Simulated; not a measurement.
Values are calculated unless marked as measured or tabulated.
Lr II, 102 electrons, occupied as [Hg] 5f14 6p5 7s2 6d1 (not the ground configuration). Code: a radial shooting solver on a logarithmic mesh with Libxc functionals. Model: non-relativistic Kohn-Sham, r2SCAN, spin-unpolarised, spherical densities, point nucleus; meta-GGA in the generalised Kohn-Sham scheme; relativity is left out, which matters for an element this heavy.

Local quantities along the radius. ELF = 1/(1 + alpha^2) is the electron localisation function; alpha = (tau - tau_W)/tau_unif compares the Pauli kinetic energy density with that of the uniform gas.

| r (bohr) | ELF | alpha |
|---|---|---|
| 0.0005732 | 0.999 | 0.02417 |
| 0.0006727 | 0.999 | 0.02484 |
| 0.0007894 | 0.999 | 0.02566 |
| 0.0009263 | 0.999 | 0.02665 |
| 0.001087 | 0.999 | 0.02786 |
| 0.001276 | 0.999 | 0.02935 |
| 0.001497 | 0.999 | 0.03121 |
| 0.001757 | 0.999 | 0.03355 |
| 0.002062 | 0.999 | 0.03652 |
| 0.002419 | 0.998 | 0.04035 |
| 0.002839 | 0.998 | 0.04536 |
| 0.003332 | 0.997 | 0.05205 |
| 0.00391 | 0.996 | 0.06116 |
| 0.004588 | 0.995 | 0.07389 |
| 0.005384 | 0.992 | 0.09217 |
| 0.006319 | 0.986 | 0.1192 |
| 0.007415 | 0.975 | 0.1606 |
| 0.008701 | 0.952 | 0.2256 |
| 0.01021 | 0.902 | 0.3301 |
| 0.01198 | 0.802 | 0.4974 |
| 0.01406 | 0.640 | 0.7506 |
| 0.0165 | 0.464 | 1.075 |
| 0.01937 | 0.355 | 1.349 |
| 0.02273 | 0.343 | 1.383 |
| 0.02667 | 0.426 | 1.161 |
| 0.0313 | 0.562 | 0.8827 |
| 0.03673 | 0.671 | 0.7006 |
| 0.0431 | 0.702 | 0.6513 |
| 0.05058 | 0.644 | 0.7431 |
| 0.05935 | 0.512 | 0.9772 |
| 0.06965 | 0.401 | 1.222 |
| 0.08174 | 0.415 | 1.186 |
| 0.09592 | 0.542 | 0.9192 |
| 0.1126 | 0.651 | 0.7325 |
| 0.1321 | 0.634 | 0.7597 |
| 0.155 | 0.475 | 1.052 |
| 0.1819 | 0.351 | 1.358 |
| 0.2135 | 0.449 | 1.107 |
| 0.2505 | 0.646 | 0.7405 |
| 0.294 | 0.717 | 0.6281 |
| 0.345 | 0.595 | 0.8245 |
| 0.4048 | 0.304 | 1.513 |
| 0.4751 | 0.273 | 1.632 |
| 0.5575 | 0.559 | 0.8875 |
| 0.6542 | 0.703 | 0.6505 |
| 0.7678 | 0.648 | 0.7375 |
| 0.901 | 0.494 | 1.012 |
| 1.057 | 0.381 | 1.275 |
| 1.241 | 0.399 | 1.229 |
| 1.456 | 0.482 | 1.038 |
| 1.709 | 0.493 | 1.015 |
| 2.005 | 0.351 | 1.359 |
| 2.353 | 0.164 | 2.260 |
| 2.761 | 0.120 | 2.706 |
| 3.24 | 0.281 | 1.601 |
| 3.803 | 0.625 | 0.7741 |
| 4.463 | 0.828 | 0.4562 |
| 5.237 | 0.880 | 0.3695 |
| 6.146 | 0.852 | 0.4174 |
| 7.212 | 0.707 | 0.6443 |
| 8.463 | 0.352 | 1.355 |
| 9.932 | 0.061 | 3.908 |

On this mesh the ELF has minima near r = 0.023, 0.070, 0.18, 0.48, 1.1, 2.8 bohr, which separate the shells, and maxima near 0.043 (0.70), 0.11 (0.65), 0.29 (0.72), 0.65 (0.70), 1.7 (0.49), 5.2 (0.88).

Self-consistent cycle (total energy in hartree, residual of the potential): 1: -33558.85852, 6e+00; 2: -33561.67743, 4e+00; 3: -33562.30725, 1e+00; 4: -33562.31350, 2e-01; 5: -33562.31669, 8e-02; 6: -33562.31764, 2e-02; 7: -33562.31774, 2e-03; 8: -33562.31774, 2e-04; 9: -33562.31774, 3e-04; 10: -33562.31774, 3e-05; 11: -33562.31774, 2e-05; 12: -33562.31774, 3e-07.

The run behind this needed 0.17 s on one thread (processor not recorded).
